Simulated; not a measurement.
A barrier at the coupled-cluster level

Start structure (C$_{4}$H$_{12}$Cl$_{2}$N$_{2}$Zr, singlet), relaxed at PBE0-D4/def2-TZVP:

```json
{"atom": "Zr1", "x (Å)": "-1.0372", "y (Å)": "-0.8050", "z (Å)": "0.0119"}
{"atom": "N2", "x (Å)": "-0.9804", "y (Å)": "1.0123", "z (Å)": "0.8446"}
{"atom": "C3", "x (Å)": "-1.6839", "y (Å)": "2.2229", "z (Å)": "0.4990"}
{"atom": "C4", "x (Å)": "-0.1214", "y (Å)": "1.1484", "z (Å)": "2.0002"}
{"atom": "N5", "x (Å)": "0.7441", "y (Å)": "-1.0200", "z (Å)": "-0.8752"}
{"atom": "C6", "x (Å)": "0.8861", "y (Å)": "-2.2924", "z (Å)": "-1.5486"}
{"atom": "C7", "x (Å)": "1.9160", "y (Å)": "-0.1910", "z (Å)": "-0.9661"}
{"atom": "H8", "x (Å)": "1.7580", "y (Å)": "0.7523", "z (Å)": "-0.4408"}
{"atom": "Cl9", "x (Å)": "-2.7345", "y (Å)": "-0.9404", "z (Å)": "-1.6464"}
{"atom": "Cl10", "x (Å)": "-1.1748", "y (Å)": "-2.4999", "z (Å)": "1.6852"}
{"atom": "H11", "x (Å)": "-2.3185", "y (Å)": "2.0631", "z (Å)": "-0.3752"}
{"atom": "H12", "x (Å)": "-0.9832", "y (Å)": "3.0361", "z (Å)": "0.2664"}
{"atom": "H13", "x (Å)": "-2.3239", "y (Å)": "2.5613", "z (Å)": "1.3249"}
{"atom": "H14", "x (Å)": "0.3872", "y (Å)": "0.2031", "z (Å)": "2.2261"}
{"atom": "H15", "x (Å)": "-0.6906", "y (Å)": "1.4298", "z (Å)": "2.8957"}
{"atom": "H16", "x (Å)": "0.6544", "y (Å)": "1.9084", "z (Å)": "1.8353"}
{"atom": "H17", "x (Å)": "1.0733", "y (Å)": "-2.1620", "z (Å)": "-2.6225"}
{"atom": "H18", "x (Å)": "-0.0278", "y (Å)": "-2.8949", "z (Å)": "-1.4549"}
{"atom": "H19", "x (Å)": "1.7046", "y (Å)": "-2.8865", "z (Å)": "-1.1214"}
{"atom": "H20", "x (Å)": "2.1601", "y (Å)": "0.0410", "z (Å)": "-2.0121"}
{"atom": "H21", "x (Å)": "2.7927", "y (Å)": "-0.6867", "z (Å)": "-0.5263"}
```

The step: C₄H₁₂Cl₂N₂Zr ([CH3][N]([CH3])[Zr]([Cl])([Cl])[N]([CH3])[CH3]) → C₂H₅Cl₂NZr ([CH3][N]1[CH2][Zr]1([Cl])[Cl]) + C₂H₇N (CNC) (still joined by a long Zr–N bond); bonds formed: Zr1–C7, N2–H8; bonds broken: C7–H8; bonds weakened to dative contacts: Zr1–N2. Basis: def2-TZVPP and def2-QZVPP; cores frozen in the correlated methods. Core potentials replace the inner electrons of the atoms past krypton. Extrapolation: Hartree–Fock as exp(−7.88 √X), correlation as X^−2.97. Energies below are by CCSD(T) at an estimated basis limit (MP2 extrapolated from triple and quadruple zeta, plus CCSD(T) − MP2 in triple zeta).

(1) What are the electronic barrier and the energy of the step, from the start structure to the end structure? (An estimate is asked for; the value comes from the calculation.)

T1 diagnostic: at most 0.016.

Results:

(1) By the calculation: Barrier 41.88 kcal/mol; step energy 20.06 kcal/mol (uphill); reverse barrier, their difference, 21.82 kcal/mol. Barrier and step energy count from the start structure, the reverse barrier from the end structure.

The saddle point: One imaginary mode of 1491i cm⁻¹.
```json
{"pair": "Zr1–C7", "start (Å)": "3.17", "saddle (Å)": "2.34", "end (Å)": "2.19"}
{"pair": "N2–H8", "start (Å)": "3.04", "saddle (Å)": "1.33", "end (Å)": "1.02"}
{"pair": "Zr1–N2", "start (Å)": "2.00", "saddle (Å)": "2.22", "end (Å)": "2.35"}
{"pair": "C7–H8", "start (Å)": "1.09", "saddle (Å)": "1.47", "end (Å)": "3.07"}
```

Zero-point energy (harmonic, PBE0-D4): ZPE is 103.80 kcal/mol at the start and 101.54 kcal/mol at the saddle, so the barrier goes from 41.88 to 39.62 kcal/mol.

Labels in which every atom is bracketed show which atoms are joined, not bond orders.

For scale, one of the runs: CCSD(T)/def2-TZVPP, 494 basis functions (an equivalent command: `dft run in.yaml --threads 6 --backend cuda`). The run took 8.6 min on 6 CPU threads and a share of one NVIDIA H100 (shared host), with 2.6 GiB of host memory at its peak.
